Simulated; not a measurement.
A geometry optimisation was started from the structure below. [AlH2]+ (intended: SMILES [AlH2+]), bond Al1-H3 stretched by 0.5 A.

```xyz
3

Al     0.0304    -0.1630     0.0103
H      0.3077    -1.6612     0.1034
H     -0.3382     1.8241    -0.1137
```
Charge +1, spin multiplicity 1.

Method: Hartree-Fock/cc-pVTZ, restricted.

After 5 energy evaluations the energy has fallen by 26.0 kcal/mol and the intended bonds are there. Against the start: Newly counted as bonds: Al1–H3 (2.02 → 1.54 Å). The end point (D∞h): minimum.

Final geometry:
```xyz
3

Al     0.0000     0.0000     0.0000
H      0.2803    -1.5128     0.0942
H     -0.2804     1.5127    -0.0942
```

Bonds are judged by distance (1.2 times the sum of covalent radii, 1.32 for bridging hydrogen, 1.5 where pieces are held stiffly; atoms across a flat four-ring of two O, N, S or halogen bridges, and doubly bridged s-block atoms, are not joined).
